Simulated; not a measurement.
## One elementary step

Start structure (CH3F4Ge, doublet), relaxed at PBE0-D4/def2-TZVP:

```xyz
9
angstrom
F -0.9400 1.1030 -0.7668
C -0.3037 0.6007 -1.8072
F -0.5031 -0.7011 -1.8563
F -0.7594 1.1578 -2.9109
F 0.9863 0.8441 -1.6913
Ge 0.6001 -0.8068 1.9909
H 0.5687 0.7074 2.2634
H 1.1372 -1.5795 3.2087
H -0.7861 -1.3255 1.5694
```

The step: CF₄ ([F][C]([F])([F])[F]) + GeH₃ → CF₃ ([F][C]([F])[F]) + GeH₃F ([F][GeH3]); bonds formed: F1–Ge6; bonds broken: F1–C2. Basis: def2-TZVPP and def2-QZVPP; cores frozen in the correlated methods; orbitals are unrestricted. Filled d shells of the heavier atoms are correlated. The def2 sets are not built for correlating such inner shells, so the correlated values are less sure here. Extrapolation: Hartree–Fock as exp(−7.88 √X), correlation as X^−2.97. Energies below are by CCSD(T) at an estimated basis limit (MP2 extrapolated from triple and quadruple zeta, plus CCSD(T) − MP2 in triple zeta).

Task: What are the electronic barrier and the energy of the step, from the start structure to the end structure? (Judge from chemistry; the value comes from the calculation.)

Result: The calculation gives: Barrier 177.5 kJ/mol; step energy 8.5 kJ/mol (uphill); reverse barrier, their difference, 169.0 kJ/mol. Barrier and step energy count from the start structure, the reverse barrier from the end structure.

The saddle point: One imaginary mode of 752i cm⁻¹.
```tsv
pair	start (Å)	saddle (Å)	end (Å)
F1–Ge6	3.69	2.10	1.74
F1–C2	1.32	1.71	3.06
```

Zero-point energy (harmonic, PBE0-D4): ZPE is 99.1 kJ/mol at the start and 94.7 kJ/mol at the saddle, so the barrier goes from 177.5 to 173.1 kJ/mol.

The T1 diagnostic stays at or below 0.020. ⟨S²⟩ of the unrestricted Hartree–Fock references: 0.75 to 0.84 (a pure state has 0.75). The unrestricted reference is spin-contaminated, which hurts MP2 most.

Radical steps of this kind take place in plasma deposition and etching.

Labels in which every atom is bracketed show which atoms are joined, not bond orders.

For scale, one of the runs: CCSD(T)/def2-TZVPP, 245 basis functions (an equivalent command: `dft run in.yaml --threads 3 --backend cuda`). Hardware: 3 CPU threads and a share of one NVIDIA H100, shared host. Wall time 36 s; peak host memory 1.6 GiB.
